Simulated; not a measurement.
**Four-centre ligand exchange**

Start structure (BSi$_{4}$H$_{11}$Cl$_{2}$O$_{2}$, closed shell), relaxed at PBE0-D4/def2-TZVP:

B1  (-1.147, -1.500, -1.240)
Cl2  (-0.050, -2.865, -0.674)
Cl3  (-2.065, -1.869, -2.771)
O4  (-0.672, -0.231, -1.138)
Si5  (0.383, 0.504, -0.079)
Si6  (0.513, 2.752, -0.717)
Si7  (-0.428, 0.377, 2.119)
Si8  (2.535, -0.436, -0.144)
H9  (-2.331, -2.502, 0.357)
O10  (-2.407, -1.623, -0.042)
H11  (-0.836, 3.380, -0.727)
H12  (1.366, 3.468, 0.269)
H13  (1.119, 2.894, -2.068)
H14  (-0.585, -1.040, 2.552)
H15  (0.545, 1.040, 3.030)
H16  (-1.747, 1.054, 2.259)
H17  (3.495, 0.627, 0.273)
H18  (2.873, -0.864, -1.527)
H19  (2.686, -1.586, 0.785)
H20  (-3.249, -1.582, -0.517)
(Å)

The step: BSi₄H₉Cl₂O ([SiH3][Si]([SiH3])([SiH3])[O][B]([Cl])[Cl]) + H₂O → BSi₄H₁₀ClO₂ ([OH][B]([Cl])[O][Si]([SiH3])([SiH3])[SiH3]) + HCl; bonds formed: Cl2–H9; dative contacts that become bonds: B1–O10; bonds broken: B1–Cl2, H9–O10. Computed with an electronic-structure code (basis: def2-TZVPP and def2-QZVPP); correlated methods freeze the cores. Extrapolation: Hartree–Fock as exp(−7.88 √X), correlation as X^−2.97. Energies below are by CCSD(T) at an estimated basis limit (MP2 extrapolated from triple and quadruple zeta, plus CCSD(T) − MP2 in triple zeta).

Q: What are the electronic barrier and the energy of the step, from the start structure to the end structure? (An estimate is asked for; the value comes from the calculation.)

A: By the calculation: Barrier 0.663 eV; step energy -0.436 eV (downhill); reverse barrier, their difference, 1.099 eV. Barrier and step energy count from the start structure, the reverse barrier from the end structure.

The saddle point: One imaginary mode of 668i cm⁻¹.
```json
{"pair": "B1–O10", "start (Å)": "1.74", "saddle (Å)": "1.51", "end (Å)": "1.37"}
{"pair": "Cl2–H9", "start (Å)": "2.53", "saddle (Å)": "1.65", "end (Å)": "1.29"}
{"pair": "B1–Cl2", "start (Å)": "1.84", "saddle (Å)": "2.36", "end (Å)": "3.95"}
{"pair": "H9–O10", "start (Å)": "0.97", "saddle (Å)": "1.13", "end (Å)": "1.91"}
```

Zero-point energy (harmonic, PBE0-D4): ZPE is 3.072 eV at the start and 2.977 eV at the saddle, so the barrier goes from 0.663 to 0.568 eV.

The T1 diagnostic stays at or below 0.014.

The step is the kind of ligand exchange by which a precursor binds to a hydroxyl group, or is hydrolysed, in atomic layer deposition of oxides. Here a small cluster stands in for the surface site.

Labels in which every atom is bracketed show which atoms are joined, not bond orders.

For scale, one of the runs: CCSD(T)/def2-TZVPP, 499 basis functions, launched by `dft run in.yaml --threads 4 --pin off --events-out ev --progress --plain --max-ram 66560MiB --backend cuda --devices 0, --max-vram 37GiB`. Time: 72 s of wall clock on 4 CPU threads of an AMD EPYC 7R13 and a share of one NVIDIA H100; the host was shared. Peak host memory: 1.2 GiB.
